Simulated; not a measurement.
```yaml
crystal:
  periodic: [false, false, false]
  atoms:
    - {symbol: B, position_ang: [-0.832575, 0.092380, -0.014040]}
    - {symbol: B, position_ang: [0.832574, -0.092437, 0.013781]}
    - {symbol: P, position_ang: [-0.169749, -1.581590, -0.347612]}
    - {symbol: P, position_ang: [0.169750, 1.581647, 0.347871]}
basis:
  gaussian: {orbitals: def2-TZVP, initial_orbitals: start.molden}
hamiltonian: {xc: pbe}
correlation: {method: rpa}
scf: {omitted_lower_state_checks: [starts]}
```

The file start.molden holds the orbitals of an earlier run on this structure, at another level or in another basis.

```sh
$ dft run in.yaml --threads 4 --pin off --events-out ev --progress --plain --max-ram 3916MiB
```

Output, abridged:

```
Functional definition: PBE
824 factors; integrals over basis functions are off by at most 7.3e-4 eV
mean field evaluation 1: about -19917.0391 eV, gradient 1.0e1 eV
mean field evaluation 2: about -19917.1150 eV, gradient 1.0e-1 eV
mean field evaluation 4: about -19917.1110 eV, gradient 2.3e-4 eV
mean field evaluation 8: about -19917.1110 eV, gradient 2.7e-6 eV
mean field -19917.11103532 eV, -731.9403302452 hartree, gradient 7.4e-6 eV, S^2 0.000000; 0 other end points of the search recorded, 0 dependent functions left out; unrestricted orbitals would lower it
mean field evaluation 16: about -19886.1149 eV, gradient 1.1e0 eV
12 core orbitals not correlated: weight in the atoms' cores, before any rotation towards them, 1.000 or more for the frozen orbitals, at most 0.000 for the correlated occupied ones
reference -19883.09283956 eV, -730.6901846093 hartree; 8, 8 occupied and 116, 116 virtual orbitals, 824 factors
Error: the energy between an occupied orbital and the lowest state that it is excited into in its spin channel is -0.0331 eV and must be positive: a state without a gap has no random-phase energy
```

Q: Can the result of this run be used?

A: No. The run stopped with an error. The reference has no gap: an occupied orbital lies above an empty one, and the correlation energy can't be formed.

Cost: the run behind this (4 atoms in its input) lasted 1.4 s of wall time on 4 threads of Arm Neoverse V2. The host was shared, so the time is rough. The program was a development build.
